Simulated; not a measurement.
Consider the substitution at a C–C bond: `C[C](=O)[GaH2]` + `COCCO` → `COCCOC` + `O=[CH][GaH2]`.

Program: an electronic-structure code. Geometries: PBE0-D4/def2-TZVP. ΔE: electronic, gas phase. CCSD(T)/CBS is the MP2 limit (def2-TZVPP, def2-QZVPP) plus CCSD(T) − MP2 in def2-TZVPP, frozen cores. DFT in def2-TZVPP. For Ga outer-core shells are correlated without core-valence functions, which leaves a few kJ/mol of doubt a bond. Scalar relativity is left out up to krypton. Each species was taken in one conformer, which may not be the lowest.

`C[C](=O)[GaH2]`:

```xyz
9

C     0.560   -1.229    0.572
C    -0.332   -0.066    0.296
O    -1.371    0.120    0.906
Ga   -0.322    1.489   -0.953
H     1.554   -0.862    0.844
H     0.156   -1.856    1.370
H     0.682   -1.813   -0.345
H     0.216    2.855   -0.410
H    -1.143    1.362   -2.280
```

`COCCO`:

Cartesian coordinates in Å:
```
C 0.771 0.109 1.799
O 0.730 0.000 0.403
C -0.558 -0.285 -0.087
C -0.487 -0.243 -1.592
O -0.097 1.026 -2.058
H 1.798 0.340 2.082
H 0.472 -0.831 2.283
H 0.112 0.910 2.159
H -1.275 0.466 0.277
H -0.894 -1.277 0.255
H -1.473 -0.454 -2.011
H 0.204 -1.023 -1.940
H 0.698 1.263 -1.570
```

`COCCOC`:

Cartesian coordinates in Å:
```
C 0.644 -0.809 2.016
O -0.518 -0.028 1.888
C -0.421 1.019 0.960
C -0.674 0.612 -0.472
O 0.427 -0.093 -0.985
C 0.222 -0.515 -2.304
H 0.862 -1.377 1.107
H 1.516 -0.183 2.250
H 0.474 -1.498 2.844
H -1.186 1.750 1.241
H 0.560 1.511 1.029
H -0.856 1.519 -1.072
H -1.583 -0.007 -0.518
H 0.052 0.337 -2.977
H -0.639 -1.193 -2.381
H 1.119 -1.045 -2.625
```

`O=[CH][GaH2]`:

Cartesian coordinates in Å:
```
O -0.554 -0.958 -1.463
C 0.305 -0.248 -0.991
Ga -0.140 0.303 0.894
H 1.196 0.009 -1.611
H 0.250 -0.660 2.065
H -1.057 1.555 1.107
```

```tsv
level	ΔE (kJ/mol)	difference from CCSD(T)/CBS
r2SCAN-D4	97.1	2.4
ωB97X-V	87.5	-7.2
r2SCAN	97.6	2.9
PBE0	94.9	0.2
HF/def2-TZVPP	80.3	-14.4
CCSD/def2-TZVPP	88.2	-6.5
HF/def2-QZVPP	80.2	-14.5
MP2/def2-QZVPP	98.4	3.7
SCS-MP2/def2-QZVPP	91.1	-3.6
CCSD/CBS(def2)	92.9	-1.8
CCSD(T)/CBS	94.7	0
```

Largest T1 diagnostic among the species: 0.017.

In def2-TZVPP, CCSD(T) changes the Hartree–Fock value by +9.7 kJ/mol (the triples alone add +1.8 kJ/mol) and MP2 changes it by +15.4 kJ/mol.

CCSD(T)/CBS has its own doubt, a few kJ/mol and more with outer-core shells, so smaller differences from it don't rank the levels.

Wall-clock times of runs on species here (6 to 16 atoms): PBE0-D4/def2-TZVPP single point (4 runs), 1.9 to 4.1 s each on 2 threads, plus one NVIDIA H100 GPU for one of the runs; wB97X-V/def2-TZVPP single point (4 runs), 6 to 9.5 s each on 2 threads, plus one NVIDIA H100 GPU for one of the runs; CCSD(T)/def2-TZVPP single point (4 runs), 9 s to 2.5 min each on 2 threads, plus one NVIDIA H100 GPU for 2 of the runs; PBE0-D4/def2-TZVP vibrational analysis (3 runs), 58 s to 2.6 min each on 2 threads, plus one NVIDIA H100 GPU for one of the runs. They ran on various AMD EPYC and Arm Neoverse processors. The hosts and some GPUs were shared with other jobs. The program was a development build.
